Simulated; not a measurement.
A set of 12 reactions (ligand exchange), with CCSD(T)/CBS values in kJ/mol:

```tsv
reaction	ΔE
`[OH][Ta]([F])([F])=[S]` + NH₃ → `[NH2][Ta]([F])([F])=[S]` + H₂O	40.3
`[Cl][Ge]([Cl])([I])[I]` + H–F → `[F][Ge]([Cl])([Cl])[I]` + HI	30.3
`C=[C]([GeH3])[InH2]` + `N=C(F)S` → `N=C(F)[S][GeH3]` + `C=[CH][InH2]`	-49.9
`CC[CH2][AlH2]` + `SBS` → `[AlH2][S]BS` + `CCC`	-121.5
`C[O][Mo](=[O])([OH])=[S]` + H–F → `C[O][Mo](=[O])([F])=[S]` + H₂O	-24.9
`CC(=O)[SiH2][SiH3]` + `SS` → `[SiH3][SiH2]SS` + `CC=O`	-76.6
`[SiH3]O[SiH2][GeH3]` + CH₃OH → `CO[SiH2]O[SiH3]` + GeH₄	-104.3
`[SiH3]N([SiH3])BCl` + H–F → `FBN([SiH3])[SiH3]` + HCl	-43.9
`CB[SiH2]OC` + `BN` → `BN[SiH2]OC` + `BC`	-78.5
`[SiH3][O][GaH][SiH3]` + `BN` → `B[NH][GaH][O][SiH3]` + SiH₄	-24.3
`N[SiH2][SiH2]N` + `[SiH3]S` → `N[SiH2]S[SiH3]` + `N[SiH3]`	-84.3
`[I][GaH][CH]1CO1` + H–F → `[F][GaH][I]` + `C1CO1`	-93.3
```

Calculated with an electronic-structure code (gas phase, PBE0-D4/def2-TZVP geometries, no zero-point term in ΔE). CCSD(T)/CBS adds triple-zeta CCSD(T) − MP2 to the extrapolated MP2 energy (def2 sets, frozen cores). This one scheme is used for every species. DFT in def2-TZVPP. B3LYP here is the variant with VWN-RPA as its local correlation; programs differ in this. def2 core potentials past Kr. For Ga, Ge, I, In, Mo, Ta outer-core shells are correlated without core-valence functions, which leaves a few kJ/mol of doubt a bond. Scalar relativity is left out up to krypton. One conformer a species, not always the lowest.

**Question.** Give the mean, mean absolute and largest difference (level minus CCSD(T)/CBS, kJ/mol) for: PBE-D4, PBE0-D4, B3LYP-D4, B2PLYP, PBE, r2SCAN, PBE0, CCSD(T)/def2-TZVPP, HF/def2-QZVPP, MP2/def2-QZVPP, SCS-MP2/def2-QZVPP, HF/CBS(def2), MP2/CBS(def2), CCSD/CBS(def2). (Estimate.)

**Answer.** The program gave:
```csv
level,mean,mean absolute,largest
PBE-D4,6.0,8.9,23.3
PBE0-D4,3.5,5.8,17.4
B3LYP-D4,-0.9,5.8,-12.9
B2PLYP,-4.3,6.1,-19.5
PBE,4.3,11.0,22.6
r2SCAN,-2.0,7.5,-18.0
PBE0,1.9,7.8,16.5
CCSD(T)/def2-TZVPP,-1.6,3.4,-13.7
HF/def2-QZVPP,-14.5,16.4,-43.9
MP2/def2-QZVPP,-2.0,5.1,-9.9
SCS-MP2/def2-QZVPP,-4.7,5.0,-10.7
HF/CBS(def2),-14.6,16.5,-44.3
MP2/CBS(def2),-1.1,6.1,15.6
CCSD/CBS(def2),-1.3,1.7,-4.3
```

The largest T1 diagnostic in the set is 0.024, for `C[O][Mo](=[O])([OH])=[S]` (customary mark 0.02).

CCSD(T)/CBS is a level of theory with its own doubt, and the functionals carry their triple-zeta basis error, so these figures describe this set and don't rank the functionals.

Wall-clock times of runs on species here (2 to 14 atoms): PBE-D4/def2-TZVPP single point (43 runs), 0.2 to 7.5 s each on 2 to 4 threads; B3LYP-D4/def2-TZVPP single point (43 runs), 0.25 to 9.5 s each on 2 to 4 threads; MP2/def2-QZVPP single point (30 runs), 3.3 to 42 s each on 2 to 4 threads, plus one NVIDIA H100 GPU for one of the runs; PBE0-D4/def2-TZVP vibrational analysis (41 runs), 0.8 s to 3.8 min each on 2 to 4 threads, plus one NVIDIA H100 GPU for one of the runs. They ran on various AMD EPYC, Arm Neoverse and Intel Xeon processors (where recorded). Some hosts and some GPUs were shared with other jobs. The program was a development build.
